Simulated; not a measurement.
Ideal-gas functions of C$_{2}$HCl$_{2}$Si (`[C]#C[SiH](Cl)Cl`) radical at 600 K and 1 bar, from a frequency run at PBE0-D4/def2-TZVP.

Molar mass 124.02 g/mol, point group Cs (symmetry number 1), electronic degeneracy 2, moments of inertia 211.479, 212.386, 392.099 u Å². Harmonic wavenumbers (cm⁻¹, unscaled): 100, 129, 181, 281, 306, 513, 602, 670, 798, 802, 2168, 2293.

Use S(trans) = R[1.5 ln M + 2.5 ln T − 1.1517]; rotational temperatures θ = 24.2544 K / I; S(rot) = R[ln(√π/σ · √(T³/θAθBθC)) + 1.5]; for each mode x = 1.438777 ν̃/T, S = R[x/(eˣ − 1) − ln(1 − e⁻ˣ)] and H = RT x/(eˣ − 1); 1 cm⁻¹ = 0.0119627 kJ/mol; R = 8.31446 J/(mol·K).

Task: By hand: the entropy, in J/(mol·K).

Result: Translation 183.5. Rotation: θ = 0.1147, 0.1142, 0.0619 K, giving 126.6. Vibration, mode by mode: 20.21, 18.10, 15.32, 11.75, 11.07, 7.10, 5.95, 5.21, 4.08, 4.05, 0.29, 0.22, in all 103.4. Electronic 5.8. Sum 419.3 J/(mol·K).

Task: By hand: H − E and G − E in kJ/mol, counted from the electronic energy.

Result: Zero-point energy ½ × 8843 × 0.0119627 = 52.9; thermal vibration 29.9; translation, rotation and pV give 4 RT = 20.0. H − E = 102.8 kJ/mol, and G − E = 102.8 − 600 × 419.3/1000 = -148.8 kJ/mol.

Vibration gives 25 % of the entropy, 38.3 J/(mol·K) of it from the modes under 150 cm⁻¹: soft modes count most, and the harmonic formula is weakest for them.

Wall-clock times of runs on this molecule (6 atoms): PBE0-D4/def2-TZVP relaxation, 35 s; PBE0-D4/def2-TZVP vibrational analysis, 79 s. They ran on 4 threads of Arm Neoverse V2. The hosts were shared with other jobs. The program was a development build.
